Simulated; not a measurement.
Values are calculated unless marked as measured or tabulated.
Np26+, 67 electrons, occupied as [Kr] 4d10 4f14 5s2 5p5. Code: a radial shooting solver on a logarithmic mesh with Libxc functionals. Model: non-relativistic Kohn-Sham, LDA (Slater exchange, Perdew-Wang correlation), spin-unpolarised, spherical densities, point nucleus; relativity is left out, which matters for an element this heavy.

Unscreened Slater integrals over Kohn-Sham orbitals (hartree).

| integral | value |
|---|---|
| F0(5p,5p) | 1.2795 |
| F2(5p,5p) | 0.69187 |
| F0(5p,5s) | 1.2933 |
| G1(5p,5s) | 0.89785 |
| F0(5p,4f) | 1.5762 |
| F2(5p,4f) | 0.49569 |
| G2(5p,4f) | 0.14224 |
| G4(5p,4f) | 0.13581 |
| F0(5p,4d) | 1.5637 |
| F2(5p,4d) | 0.51564 |
| G1(5p,4d) | 0.14343 |
| G3(5p,4d) | 0.14593 |
| F0(5s,5s) | 1.3078 |
| F0(5s,4f) | 1.6022 |
| G3(5s,4f) | 0.14480 |
| F0(5s,4d) | 1.5892 |
| G2(5s,4d) | 0.15302 |
| F0(4f,4f) | 2.7135 |
| F2(4f,4f) | 1.4163 |
| F4(4f,4f) | 0.91864 |
| F6(4f,4f) | 0.67024 |
| F0(4f,4d) | 2.6107 |
| F2(4f,4d) | 1.2995 |
| F4(4f,4d) | 0.84167 |
| G1(4f,4d) | 1.3840 |
| G3(4f,4d) | 0.93353 |
| G5(4f,4d) | 0.67931 |
| F0(4d,4d) | 2.5560 |
| F2(4d,4d) | 1.3094 |
| F4(4d,4d) | 0.88628 |

Derived for the open shells (J is the average intra-shell exchange parameter used in DFT+U). 5p: J = F2/5 = 0.1384 hartree.

Run time: the run behind this took 0.08 s on one thread (processor not recorded).
